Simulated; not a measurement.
A nudged elastic band was laid between two geometries of CH5AsOSi (9 atoms, charge 0, multiplicity 1).

Level of theory: RKS B3LYP-D4/def2-mTZVP.

| Property | Result |
| --- | --- |
| movable images | 9 |
| climbing image | yes |
| spring | 5.0 eV/Å² |
| optimiser | quadratic models (default) |
| start path | IDPP |
| force threshold | 0.03 eV/Å |
| iteration limit | 48 |
| end points | relaxed |

First end point:

```xyz
9
Properties=species:S:1:pos:R:3
As -1.171 1.743 0.168
Si 0.466 0.040 0.037
C -0.036 -1.689 -0.245
O 0.278 -1.220 1.132
H -0.583 2.461 -1.050
H -0.312 2.574 1.125
H 1.862 0.460 -0.223
H 0.664 -2.441 -0.599
H -1.079 -1.973 -0.362
```

Last end point:

```xyz
9
Properties=species:S:1:pos:R:3
As -0.918 1.783 0.971
Si 0.530 -0.028 0.498
C 0.212 -1.337 -0.730
O -0.130 -1.557 0.706
H -1.787 1.484 -0.249
H -0.035 2.757 0.188
H 1.890 0.176 1.049
H 0.992 -2.008 -1.079
H -0.665 -1.317 -1.371
```

Q: Which bonds break or form, and what moves?

A: No bond is made or broken. The dihedral H5–As1–Si2–H7 goes from 43 to 154°.

Q: Give the energies along the band, and the barrier.

A: The run converged. The highest image is number 5 of 0 to 10, 0.6 kcal/mol above the ends, which have the same energy within 2 meV. A vibrational analysis at the climbing image gives one clearly imaginary mode, 103i cm⁻¹: a first-order saddle point.

```tsv
image	path coordinate (Å)	energy (kcal/mol)	dihedral H5–As1–Si2–H7 (°)
0	0.00	0.0	43
1	0.31	0.0	54
2	0.62	0.2	66
3	0.93	0.3	77
4	1.24	0.5	89
5	1.55	0.6	100
6	1.84	0.5	111
7	2.14	0.4	122
8	2.44	0.2	133
9	2.74	0.1	144
10	3.03	0.0	154
```

Q: What is the geometry of the highest image?

A: 
```xyz
9
Properties=species:S:1:pos:R:3:forces:R:3
As -1.124 1.708 0.683 -0.01 -0.02 0.01
Si 0.476 -0.012 0.353 -0.01 -0.02 0.01
C 0.086 -1.513 -0.605 -0.01 0.02 0.00
O 0.016 -1.541 0.880 0.00 0.01 0.00
H -1.180 2.020 -0.812 0.00 0.01 -0.01
H -0.043 2.762 0.916 0.01 0.01 0.00
H 1.880 0.352 0.646 0.00 0.00 -0.01
H 0.861 -2.163 -1.002 0.01 -0.01 -0.01
H -0.884 -1.659 -1.075 0.00 0.00 0.00
```

Q: What are the harmonic wavenumbers there?

A: 103i, 153, 177, 345, 546, 622, 640, 702, 735, 773, 847, 1001, 1008, 1115, 1133, 1488, 2165, 2178, 2221, 3076, 3152 cm⁻¹.

Time of the run: 3.1 min on 2 threads of Arm Neoverse V1, on a shared host, peak memory 0.28 GiB.
